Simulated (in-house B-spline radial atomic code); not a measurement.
Atomic self-consistent-field run: Es⁷⁺. Level of theory: scalar-relativistic (X2C) r2SCAN0, spin-polarised, spherical fractional occupations, Fermi nucleus of rms radius 5.85048 fm; calculated with a B-spline radial code for spherical atoms.

Command:
```bash
python run_scf.py task.json out
```
Settings (nuclear radius in fm, mass in u):
```
Z                99
configuration    [Rn] 5f6
hamiltonian      x2c
method           r2scan0
spin_polarised   True
nucleus          fermi
rms_radius       5.85048
atomic_mass      252.08298
speed_of_light   137.035999084
```

Output (hartree, bohr):
```
 radial grid: 67 intervals, B-splines of order 8, outer radius 24.9351 bohr

 iter        energy (Eh)    residual
    1      -33828.498792    2.68e-01
    2      -33828.524345    2.86e-03
    3      -33828.524383    1.37e-03
    4      -33828.524389    7.32e-04
    5      -33828.524391    8.10e-05
    6      -33828.524391    1.16e-05
    7      -33828.524391    3.86e-06
    8      -33828.524391    1.33e-06
    9      -33828.524391    8.06e-08

 total energy                    -33828.52439
 kinetic                           43300.8622
 electron-nucleus                 -88741.7681
 Hartree                           12166.3379
 exact exchange                     -136.3844
 exchange-correlation               -417.5720

 orbital      occ     eigenvalue          <r>       <r^2>       <1/r>       r_max
 1s up      1.000     -5099.1022    0.0112091 0.000184566     166.837    0.005949
 1s down    1.000     -5099.1025    0.0112091 0.000184566     166.837    0.005949
 2s up      1.000      -986.8062    0.0500219  0.00304373     40.4576     0.04271
 2s down    1.000      -986.8056    0.0500216  0.00304369     40.4578     0.04271
 2p up      3.000      -806.1401    0.0477568    0.002819     27.4161     0.03656
 2p down    3.000      -806.1391    0.0477564  0.00281894     27.4162     0.03656
 3s up      1.000      -259.3598     0.131355    0.019927     14.0621      0.1224
 3s down    1.000      -259.3002     0.131341    0.019923     14.0644      0.1224
 3p up      3.000      -209.5951     0.136692   0.0218213     10.6742      0.1261
 3p down    3.000      -209.5301     0.136675   0.0218165     10.6759      0.1261
 3d up      5.000      -167.4849     0.126178   0.0186128     9.49175      0.1041
 3d down    5.000      -167.4275     0.126154    0.018606     9.49343      0.1041
 4s up      1.000       -72.5524     0.283716   0.0910312     5.87523      0.2718
 4s down    1.000       -72.5239     0.283801   0.0910783     5.87158      0.2719
 4p up      3.000       -56.1442     0.306897     0.10714     4.72483      0.2921
 4p down    3.000       -56.1239     0.306945    0.107156     4.72278      0.2922
 4d up      5.000       -40.1692      0.31929    0.117317     4.16862      0.2962
 4d down    5.000       -40.1436     0.319253    0.117252     4.16762      0.2963
 5s up      1.000       -19.9811     0.580258    0.376221     2.59188      0.5559
 5s down    1.000       -19.8079     0.577795    0.373124     2.60883      0.5542
 5p up      3.000       -14.6926      0.65036    0.474235     2.13125      0.6166
 5p down    3.000       -14.4596     0.647477    0.470297     2.14511      0.6144
 4f up      7.000       -24.4714     0.309985    0.111647     3.80566       0.254
 4f down    7.000       -24.4101     0.310067    0.111651     3.80361      0.2543
 5d up      5.000        -9.1872     0.747615    0.632574     1.78267      0.6887
 5d down    5.000        -8.8905      0.74556    0.629937     1.79124       0.686
 6s up      1.000        -5.9078      1.19616     1.59014     1.15732        1.13
 6s down    1.000        -5.7415      1.21281      1.6341     1.13358       1.138
 6p up      3.000        -4.3671      1.39678     2.16918    0.943012       1.309
 6p down    3.000        -4.2557      1.41876      2.2355    0.921836       1.322
 5f up      6.000        -4.0732     0.957634     1.06446     1.34845      0.8114
```


Caution: exact exchange at fractional occupations of open shells leaves self-interaction of up to several eV.

One-electron X2C: radii and densities carry no picture-change correction, so inner-shell <1/r> comes out high (for 1s by about 2 % at Z = 33, 5 % at 54, 10 % at 75, 30 % at 118) and <r> low.

The run behind this took 0.36 s on one thread (processor not recorded).
